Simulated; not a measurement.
PBE against PBE0 for RuC. Each level is taken at its own relaxed geometries (where no basis is named, def2-TZVP with def2 ECPs; DFT functionals carry a dispersion term only where D3 is named).

The structure compared is the lowest at PBE0 among those that both levels reach and that pass the checks made (modes over 15 cm⁻¹, clear bonding, no singlet with degenerate open orbitals and, where defined, T1 under 0.022 for singlets or 0.03 for open shells and <S²> within 0.1 of the pure value). Its geometry at PBE0:

```xyz
2

Ru    -0.0058     0.0005    -0.8027
C      0.0058    -0.0005     0.8027
```
Charge 0, spin multiplicity 3.

| quantity | PBE | r2SCAN | B3LYP (VWN5) | PBE0 | PBE − PBE0 |
|---|---|---|---|---|---|
| quintet above triplet (kcal/mol) | 47.4 | 42.2 | 45.5 | 43.0 | +4.4 |
| septet above triplet (kcal/mol) | 100.9 | 85.1 | 92.3 | 85.8 | +15.1 |
| mean C–Ru bond of the triplet (Å) | 1.630 | 1.618 | 1.617 | 1.605 | +0.025 |
| highest mode of the triplet (cm⁻¹) | 1090 | 1110 | 1106 | 1132 | -42 |

Energy differences are electronic, without zero-point terms. Open shells are unrestricted. Multiplicity 1 is left out (<S²> = 0.545 at PBE0). The multiplicity alone is fixed; the levels may sit in different spatial states. CCSD(T) was run as well and its T1 diagnostic is 0.071 or more at all its ends: a warning sign that the checks above can't see in DFT.

PBE0 is itself an approximate functional, so these are differences between two approximations. Differences are taken before rounding.
Like structures have the same bonds, angles within 12° and torsions within 30°; open shells and d-metal species must also agree within 0.045 Å and 12 % in the top mode, and such a diatomic may not be both longer by over 0.015 Å and stiffer by over 3 % at one level, to screen out the grossest mismatches of electronic state.
Spin–orbit coupling is left out, which matters for heavy atoms.
Bonds are judged by distance (1.2 times the sum of covalent radii, 1.32 for bridging hydrogen, 1.5 where pieces are held stiffly; atoms across a flat four-ring of two O, N, S or halogen bridges, and doubly bridged s-block atoms, are not joined).
